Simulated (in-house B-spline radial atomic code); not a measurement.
How numerical settings move a run on Fr+, [Xe] 4f14 5d10 6s2 6p6. Computed with a B-spline radial code for spherical atoms: Dirac-Kohn-Sham BLYP, spherical fractional occupations, Fermi nucleus of rms radius 5.6951 fm.

Command:
```bash
python run_scf.py task.json out
```
Settings of the sound reference run:
```
Z                87
electrons        86
configuration    [Xe] 4f14 5d10 6s2 6p6
hamiltonian      dirac
method           b88,lyp
spin_polarised   False
nucleus          fermi
rms_radius       5.6951
mass_number      223
atomic_mass      223.0197
speed_of_light   137.036
knot_spacing     0.22
spline_order     8
gauss_points     12
box_radius       35.29
max_iterations   70
damping          0.5
damped_steps     3
diis_vectors     10
tolerance        1e-08
start            Thomas-Fermi
```

Cost of the run: 2.3 s on 1 thread of Intel(R) Xeon(R) Platinum 8488C (shared host).

It converges in 10 iterations to -24319.426091 hartree, with 6p3/2 at -15.9883 eV. The other runs change the listed settings, some to values that make no sense; their results aren't properties of the atom or ion. Radii are in bohr (the nuclear one in fm), a minus after a letter asks for a j subshell, and «unchanged» means within 1e-8 hartree. The run stops when the residual is below 10 × tolerance × max(1, Z/10), or a noise floor if that is larger, and the energy moves by less than 1e-8 × √|E| hartree; so very loose and very tight tolerances often act alike.

```tsv
changed settings	outcome
knot_spacing = 0.3	converged in 10 iterations, energy +1.12e-04 hartree from the reference, 6p3/2 level -1.6e-05 eV
spline_order = 10, gauss_points = 5, max_iterations = 60, diis_vectors = 2	converged in 12 iterations, energy +1.81e-06 hartree from the reference, 6p3/2 level -2.1e-06 eV
damped_steps = 0	converged in 8 iterations, energy unchanged, 6p3/2 level -9.1e-06 eV
damped_steps = 30	converged in 17 iterations, energy unchanged, 6p3/2 level +1.4e-06 eV
knot_spacing = 0.15	converged in 10 iterations, energy -7.61e-06 hartree from the reference, 6p3/2 level -2.1e-06 eV
spline_order = 6	converged in 10 iterations, energy +3.40e-05 hartree from the reference
electrons = 87, configuration = [Xe] 4f14 5d10 6s2 6p7, max_iterations = 50	stopped with error: shell 6p holds at most 6 electrons
gauss_points = 3, max_iterations = 50, start = bare nucleus	converged in 12 iterations, energy +1.17e-02 hartree from the reference, 6p3/2 level -7.6e-06 eV
spline_order = 5	converged in 10 iterations, energy +7.84e-04 hartree from the reference, 6p3/2 level +1.6e-06 eV
method = hf, spin_polarised = True	stopped with error: spin polarisation is not served with the Dirac Hamiltonian
knot_spacing = 1.4	converged in 9 iterations, energy +2.51e+03 hartree from the reference, 6p3/2 level +2.2e+00 eV (the program warns: 6p3/2 reaches the box edge; 2s1/2 reaches the box edge)
knot_spacing = 0.4	converged in 10 iterations, energy +2.37e-02 hartree from the reference, 6p3/2 level +7.5e-05 eV
knot_spacing = 0.1	converged in 10 iterations, energy -7.53e-06 hartree from the reference, 6p3/2 level -1.8e-06 eV
spline_order = 7	converged in 10 iterations, energy +2.92e-06 hartree from the reference, 6p3/2 level -2.1e-06 eV
damped_steps = 1	converged in 8 iterations, energy unchanged, 6p3/2 level -5.5e-06 eV
spline_order = 4, max_iterations = 50, tolerance = 1e-06	converged in 8 iterations, energy +2.12e-02 hartree from the reference, 6p3/2 level +9.7e-04 eV
damped_steps = 8	converged in 12 iterations, energy unchanged, 6p3/2 level -8.6e-06 eV
spline_order = 3	converged in 10 iterations, energy +9.88e-01 hartree from the reference, 6p3/2 level +2.5e-03 eV
```

(1) What happens with spline_order = 10?

(2) What happens with electrons = 89, configuration = [Xe] 4f14 5d10 6s2 6p6 7s3, max_iterations = 50?

(3) What happens with knot_spacing = 0.75?

(4) What happens with max_iterations = 75, damping = 0.8, tolerance = 0.001, start = bare nucleus?

Results:

(1) Converged in 10 iterations, energy +2.95e-06 hartree from the reference, 6p3/2 level -1.3e-06 eV.

(2) Stopped with error: shell 7s holds at most 2 electrons.

(3) Converged in 10 iterations, energy +4.82e+01 hartree from the reference, 6p3/2 level +4.1e-01 eV (the program warns: 6p3/2 reaches the box edge; 4p3/2 reaches the box edge).

(4) Converged in 12 iterations, energy unchanged, 6p3/2 level +9.1e-05 eV.
